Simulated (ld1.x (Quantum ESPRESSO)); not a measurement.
# PBE TM semilocal dataset for Pa (Z = 91), scalar-relativistic all-electron reference.

```json
{
  "Element": "protactinium",
  "Generator": "ld1.x (Quantum ESPRESSO) 7.5",
  "Type": "norm-conserving Troullier–Martins (semilocal form)",
  "Functional": "PBE",
  "Relativity": "scalar-relativistic",
  "Frozen core": "[Rn]",
  "Valence charge": "5",
  "Reference configuration": "5f2 6d1 7s2 7p0",
  "Partial waves": "7p (bound, empty): rc 3.30 bohr; 6d (bound): rc 3.25 bohr; 5f (bound): rc 1.30 bohr; 7s (bound): rc 3.25 bohr",
  "Local potential": "the s channel",
  "Core correction": "a·sin(br)/r model core inside 1.05 bohr"
}
```

Q: Does the generator finish with these settings?

A: Yes, a potential is produced and its reference levels are reproduced.

Q: Estimate the cutoffs (Ry, on a coarse ladder) from which the occupation-weighted sum of valence levels, in a spherical-Bessel basis at the reference potential, stays within 10 and 1 mRy of its value at 400 Ry.

A: 100 Ry and 140 Ry.

Q: Which valence shell sets the plane-wave cutoff?

A: 5f: its level needs 120 Ry to come within 1 mRy, against 10 Ry for 6d.

Q: Tests: 5f2 6d1 7s1 7p0; 5f2 6d1 7s0 7p0; 5f2 6d0 7s0 7p0; 5f1 6d1 7s2 7p0; 5f1 6d2 7s2 7p0; 5f2 6d2 7s1 7p0; 5f1 6d2 7s1 7p0. Which has the largest error in its energy relative to the reference configuration, and how large is it?

A: 5f1 6d1 7s2 7p0, with -574 meV (all-electron minus pseudo) on +7.32 eV.

The run behind this took 3.4 s of wall time on one thread (processor not recorded).
